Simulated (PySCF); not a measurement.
Intended: Cl3Te, charge +1, singlet, geometry from GFN2-xTB (all electrons, no relativity), SVWN5/STO-3G in PySCF.

Here is a job for PySCF.
```python
from pyscf import gto, scf, dft

mol = gto.M(
    atom='''
Te
Cl 1 2.279288
Cl 1 2.279288 2 100.463335
Cl 1 2.279288 3 100.463336 2 102.820993
''',
    basis='sto-3g',
    charge=1,
    verbose=4,
    spin=1,
)

mf = dft.RKS(mol)
mf.xc = 'lda,vwn'
mf.kernel()
mf.analyze()
```

It wrote (shortened):

```
Traceback (most recent call last):
  File "input.py", line 3, in <module>
  File "site-packages/pyscf/gto/mole.py", line 119, in M
  File "site-packages/pyscf/gto/mole.py", line 2604, in build
  File "site-packages/pyscf/gto/mole.py", line 2392, in nelec
RuntimeError: Electron number 102 and spin 1 are not consistent
Note mol.spin = 2S = Nalpha - Nbeta, not 2S+1
```

### Question
Diagnose this run.

### Answer
spin was given the multiplicity 2S+1, but PySCF reads 2S. The program stops before any SCF cycle: `RuntimeError: Electron number 102 and spin 1 are not consistent`. Mend: spin=0.
```diff
     charge=1,
-    spin=1,
 )
```
The mended run converges to -7904.00085 Eh.
